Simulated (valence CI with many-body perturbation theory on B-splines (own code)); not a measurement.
## Lr LXXI: key properties

Computed by valence CI with perturbative core correlation (CI+MBPT): five valence electrons over a frozen Dirac-Fock core [Ar] 3d10, a basis of 11 s, 11 p, 10 d, 8 f, 5 g, 2 h functions for each j, with the one-electron correlation potential Σ1, the two-electron term Σ2, the three-electron term Σ3, Breit, model QED; selected CI, second order for the rest, scaled by the run's own slope (own B-spline code, finite nucleus).

No measured spectrum was set against this ion. As an estimate, large intervals hold to a few tenths of a per cent, small ones and those within an open d or f shell to about a per cent. Among the levels kept, up to 2200 cm⁻¹ of a level comes from second order outside the variational space, and about a tenth of that is noise between levels of different J, which matters for small intervals.

Levels are named by their leading jj configuration (3d3/2^4 stands for four electrons in 3d with j = 3/2), which in mixed levels can hold well under half, so a name can repeat and another be missing.

Rates and lifetimes use the calculated energies. Strong lines usually hold to 10 to 20 %, long lifetimes can be off by a factor of two.

(1) What is the ground level?

(2) How well does LS coupling describe the low levels?

(3) Among levels below 124.21 Ry, which E1 lines absorb most strongly from the ground level?

(4) What is the ionisation energy?

(5) Name the longest-lived excited levels whose lifetime is computed, and their main decay.

(6) Where does the other parity begin?

Answers

(1) (4s^2 4p1/2^2 4p3/2) J=3/2, composition 49 % 4s²4p³ ²P° + 27 % 4s²4p³ ²D° + 23 % 4s²4p³ ⁴S°, g = 1.330.

(2) Among the lowest 20 levels the leading LS term, summed over configurations, holds 55 % on average. For single configurations the figures are 54 % in LS and 98 % in jj coupling. Terms mix most in the J = 5/2 level at 28.45 Ry, where the leading one holds 36 %.

(3) to (4s^2 4p1/2 4p3/2 4d3/2) J=5/2 at 1.434 nm, f = 0.884; to (4s^2 4p1/2 4p3/2 4d3/2) J=3/2 at 1.428 nm, f = 0.859; to (4s 4p1/2^2 4p3/2^2) J=3/2 at 1.585 nm, f = 0.360.

(4) 5252.1 eV; NIST lists 5250 ± 60 eV (theoretical).

(5) (4s^2 4p1/2 4p3/2 4d5/2) J=9/2 at 70.05 Ry lives 3.05 ns, mostly by E2 to (4s^2 4p1/2^2 4d5/2) J=5/2; (4s^2 4p1/2 4p3/2^2) J=5/2 at 42.56 Ry lives 1.53 ns, mostly by E2 to (4s^2 4p1/2^2 4p3/2) J=3/2; (4s^2 4p1/2 4p3/2^2) J=1/2 at 43.40 Ry lives 912 ps, mostly by M1 to (4s^2 4p1/2^2 4p3/2) J=3/2.

(6) At (4s^2 4p1/2^2 4d3/2) J=3/2, 19.30 Ry.

Cost: the run behind this took 5.4 min (wall time) on one thread of Arm Neoverse V1. The host was shared with other jobs.
